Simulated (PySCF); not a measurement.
A side-by-side comparison of computed properties.

First species: C7H10P2S.
SMILES with atom numbers: `[CH3:1][P@H:2](=[S:3])[c:4]1[cH:5][cH:6][cH:7][cH:8][c:9]1[PH2:10]` (hydrogens: H11, H12, H13 on C1; H14 on P2; H15 on C5; H16 on C6; H17 on C7; H18 on C8; H19, H20 on P10)

Second species: C₅H₇F₃.
SMILES: `C/C(=C\C(F)F)CF`

Levels: PBE0/pcSseg-1 for dipole moment, HOMO energy, LUMO energy and HOMO–LUMO gap; GFN2-xTB for rotational constant A and rotational constant C. Geometries: GFN2-xTB. All species are isolated and taken at one optimised geometry, non-relativistic unless stated. Electronic properties by PySCF.

The conformers computed, where there is a choice (atom-mapped SMILES and torsion angles):
- `[CH3:1][P@H:2](=[S:3])[c:4]1[cH:5][cH:6][cH:7][cH:8][c:9]1[PH2:10]`: C1–P2–C4–C5 39°, H–P10–C9–C8 121°, H–P10–C9–C8 27°
- `[CH3:1]/[C:2](=[CH:3]\[CH:4]([F:5])[F:6])[CH2:7][F:8]`: C2–C3–C4–F5 -55°, C1–C2–C7–F8 177°

Problem. Which has the higher rotational constant A?

Solution. The second: 3.626 GHz against 1.153 GHz, a difference of 2.473 GHz.

Problem. Which has the higher HOMO–LUMO gap?

Solution. The second: 7.19 eV against 5.29 eV, a difference of 1.90 eV.

Problem. Which of the two has the higher LUMO energy, and by how much?

Solution. The second: -0.53 eV against -1.17 eV, a difference of 0.64 eV.

Problem. Which of the two has the higher dipole moment, and by how much?

Solution. The first: 4.26 D against 1.45 D, a difference of 2.81 D.

Problem. Which of the two has the higher rotational constant C, and by how much?

Solution. The second: 1.016 GHz against 0.516 GHz, a difference of 0.500 GHz.

Problem. Which of the two has the higher HOMO energy, and by how much?

Solution. The first: -6.46 eV against -7.72 eV, a difference of 1.26 eV.

On the first: The dipole matches unit charges of opposite sign 0.89 Å apart (1 e·Å = 4.8032 D).

On the second: The dipole equals about 4.8 × 10⁻³⁰ C·m (1 D = 3.33564 × 10⁻³⁰ C·m).

Run times: of two timed runs behind this (PBE0/pcSseg-1 NMR shielding; inputs of 15 to 20 atoms), the shorter took 13 s of wall time and the longer 56 s, on one thread of Arm Neoverse V1 (where recorded). Some hosts were shared with other jobs, which can slow a run.
